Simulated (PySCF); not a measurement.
Isomers of C2H5GeN. Theory: PBE0-D3(BJ)/def2-SVP geometry optimisation, gas phase (PySCF). Energies are electronic, without zero-point or thermal terms, for one conformer each. No frequencies were run at this level. Point groups hold within 0.08 Å.

Question: Rank from lowest to highest electronic energy at this level (kcal/mol).
A. `[CH3][GeH2][C]#N`
B. `[CH:1]#[C:2][GeH2:3][NH2:4]` with C2–Ge3–N4–H -62° and 62°

Answer: A (0.0), B (32.1).

As drawn, the lower has a C≡N group, which the higher lacks; the higher has a C≡C bond and an N–H bond, which the lower lacks.

```
          SMILES       E (Eh)  E rel (kcal/mol)  dipole (D)  point group      A, B, C (MHz)
[CH3][GeH2][C]#N  -2210.18030               0.0        4.13           Cs  10519, 2952, 2411
C#[C][GeH2][NH2]  -2210.12911              32.1        1.25           Cs  11942, 2877, 2422
```

How do the relative energies change in single points at wB97X-D/pcSseg-2 (no added dispersion term) on the same geometries?

```
          SMILES  PBE0-D3(BJ)/def2-SVP (kcal/mol)  wB97X-D/pcSseg-2 (kcal/mol)  shift
[CH3][GeH2][C]#N                              0.0                          0.0    0.0
C#[C][GeH2][NH2]                             32.1                         29.4   -2.7
```

Each column counts from its own lowest isomer. The order is unchanged; the largest shift is 2.7 kcal/mol.

Wall-clock times with 9 atoms in the input: PBE0-D3(BJ)/def2-SVP geometry optimisation (2 runs), 23 to 52 s each; wB97X-D/pcSseg-2 NMR shielding (2 runs), 28 to 53 s each. They ran on one thread of Arm Neoverse N1 or Arm Neoverse V1. This isn't a like-for-like benchmark. The hosts were shared with other jobs.
